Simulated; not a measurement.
Coupled-cluster diagnostics for the cluster MnO2⁻ (the lowest singlet isomer of a short search).

Geometry of the singlet (PBE0-D4/def2-TZVPD):

```xyz
3

Mn    0.4333   -0.1229    0.1565
O     0.2759    0.1067   -1.4068
O    -0.7092    0.0161    1.2503
```

Correlated methods freeze 7 core orbitals; core or outer-core shells of Mn are correlated, in sets that lack core-valence functions. In CCSD on the charge -1 quintet the largest single amplitude is 0.34, so its Hartree–Fock determinant may place the open shell otherwise than the density functionals do. The geometry of the singlet was relaxed on an unsound state (restricted singlet, unstable towards broken spin symmetry). The structure comes from a short search, and lower isomers may exist.

Geometry of the charge -1 triplet (PBE0-D4/def2-TZVPD):

Cartesian coordinates in Å:
```
Mn 0.1636 -0.2589 -0.1842
O 0.4736 1.1656 -0.8709
O -0.6372 -0.9068 1.0551
```

Geometry of the charge -1 quintet (PBE0-D4/def2-TZVPD):

```xyz
3

Mn   -0.4332   -0.1110   -0.0009
O     0.5182   -1.1284    0.8999
O    -0.0850    1.2394   -0.8991
```

Question: Estimate the CCSD(T) correlation energy, the shares of MP2 and (T), T1 and the reference's ⟨S²⟩ for: charge -1, singlet, own geometry in def2-TZVPPD; charge -1, triplet, own geometry in def2-TZVPPD; charge -1, quintet, own geometry in def2-TZVPPD; charge 0, doublet, vertical in def2-TZVPPD; and the rough time on 4 threads of Arm Neoverse N1 on a shared host.

Answer: 
```
                           state        basis  correlation (eV)  MP2 share (%)  (T) share (%)     T1  ⟨S²⟩ (pure)  wall time                                                                  remarks
charge -1, singlet, own geometry  def2-TZVPPD           -33.399           97.4            7.1  0.126  0.00 (0.00)       48 s                                large T1 (0.126), restricted SCF unstable
charge -1, triplet, own geometry  def2-TZVPPD           -31.382           88.9            6.4  0.122  3.81 (2.00)       85 s  flagged by the program, large T1 (0.122), spin-contaminated (⟨S²⟩ 3.81)
charge -1, quintet, own geometry  def2-TZVPPD           -28.817           87.1            5.8  0.117  7.51 (6.00)       32 s  flagged by the program, large T1 (0.117), spin-contaminated (⟨S²⟩ 7.51)
     charge 0, doublet, vertical  def2-TZVPPD           -29.924           84.7            7.2  0.115  3.20 (0.75)       82 s  flagged by the program, large T1 (0.115), spin-contaminated (⟨S²⟩ 3.20)
```
Customary marks for T1 are 0.02 (closed shells), 0.045 (open shells) and about 0.05 (3d metals). T1 exceeds 0.02 in 4 of 4 rows and 0.045 in 4; the higher it lies, the less the single-reference result can be trusted.
